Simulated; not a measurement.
Reactions of F2HIn (`[F][InH][F]`).

Program: an electronic-structure code. Geometries: PBE0-D4/def2-TZVP. ΔE: electronic, gas phase. CCSD(T)/CBS is the MP2 limit (def2-TZVPP, def2-QZVPP) plus CCSD(T) − MP2 in def2-TZVPP, frozen cores. This one scheme is used for every species, atoms too. Open shells (•) are unrestricted, without spin–orbit coupling. Spin–orbit coupling would lower the free atoms: a little for F; strongly for In. def2 core potentials past Kr. Bonds to I, In are less sure, by a few kJ/mol each and by 10 to 20 or more in all where they break to atoms, as the def2 sets lack core-valence functions. Each species was taken in one conformer, which may not be the lowest.

Order these by ΔE at CCSD(T)/CBS, lowest first. (Estimate.)
A. `[F][InH][F]` + HCl → `[F][InH][Cl]` + H–F
B. `[F][InH][F]` + `N#CO` → `N#C[O][InH][F]` + H–F
C. `[F][InH][F]` → 2 F• + H• + In•
D. `[F][InH][F]` → F• + `[F][InH]`•
E. `[F][InH][F]` + ethane → `C[CH2][InH][F]` + H–F
F. `[F][InH][F]` + H₂S → `[F][InH][SH]` + H–F
G. `[F][InH][F]` + HI → `[F][InH][I]` + H–F
H. `[F][InH][F]` + `CC(C)N` → `CC(C)[NH][InH][F]` + H–F

G (-21.9 kcal/mol), A (-14.0 kcal/mol), F (-9.0 kcal/mol), B (-2.4 kcal/mol), H (+7.8 kcal/mol), E (+18.0 kcal/mol), D (+116.2 kcal/mol), C (+264.9 kcal/mol).

Largest T1 diagnostic: 0.021, for `[F][InH]`•.

Wall times of runs on species here (2 to 15 atoms): PBE0-D4/def2-TZVPP single point (15 runs), 0.15 to 4.5 s each on 2 to 4 threads, plus one NVIDIA H100 GPU for one of the runs; PBE0-D4/def2-TZVP vibrational analysis (14 runs), 1.2 s to 2.2 min each on 2 to 4 threads. They ran on various AMD EPYC and Arm Neoverse processors (where recorded). Some hosts and some GPUs were shared, and the program was a development build.
